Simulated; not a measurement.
Reactions of `O=C([SiH3])[SeH]`.

Program: an electronic-structure code. Geometries: PBE0-D4/def2-TZVP. ΔE: electronic, gas phase. CCSD(T)/CBS adds triple-zeta CCSD(T) − MP2 to the extrapolated MP2 energy (def2 sets, frozen cores). Functionals use def2-TZVPP. Elements past krypton have def2 core potentials. For Hf, Sc, Se outer-core shells are correlated without core-valence functions, which leaves a few kJ/mol of doubt a bond. Scalar relativity is left out up to krypton. One conformer a species, not always the lowest.

```json
{"reaction": "`O=C([SiH3])[SeH]` + `C[Si](F)(F)C=O` → `O=C[Si](F)(F)[SiH3]` + `CC(=O)[SeH]`", "CCSD(T)/CBS(def2) (kJ/mol)": "27"}
{"reaction": "`O=C([SiH3])[SeH]` + `[OH][Sc]([F])[Cl]` → `[F][Sc]([Cl])[O][SiH3]` + `O=C[SeH]`", "CCSD(T)/CBS(def2) (kJ/mol)": "-117"}
{"reaction": "`O=C([SiH3])[SeH]` + `C#[C][Hf]([Cl])([Cl])[Cl]` → `[Cl][Hf]([Cl])([Cl])[SeH]` + `C#CC(=O)[SiH3]`", "CCSD(T)/CBS(def2) (kJ/mol)": "-51"}
{"reaction": "`O=C([SiH3])[SeH]` + `N=C(N)[SiH2]Cl` → `N=C([SeH])[SiH2]Cl` + `NC(=O)[SiH3]`", "CCSD(T)/CBS(def2) (kJ/mol)": "-19"}
{"reaction": "`O=C([SiH3])[SeH]` + `COC(N)O` → `NC(O)O[SiH3]` + `CC(=O)[SeH]`", "CCSD(T)/CBS(def2) (kJ/mol)": "?"}
```

(1) Fill in the missing values. (Estimate.)

Largest T1 diagnostic: 0.016, for `NC(=O)[SiH3]`.

Answers

(1) The program gave: `O=C([SiH3])[SeH]` + `COC(N)O` → `NC(O)O[SiH3]` + `CC(=O)[SeH]`: -168.7 kJ/mol.

Wall-clock times of runs on species here (5 to 12 atoms): PBE0-D4/def2-TZVPP single point (15 runs), 1.7 to 5.5 s each on 2 to 4 threads; CCSD(T)/def2-TZVPP single point (15 runs), 5.5 s to 5.1 min each on 2 to 4 threads, plus one NVIDIA H100 GPU for one of the runs. They ran on various AMD EPYC, Arm Neoverse and Intel Xeon processors (where recorded). Some hosts and some GPUs were shared, and the program was a development build.
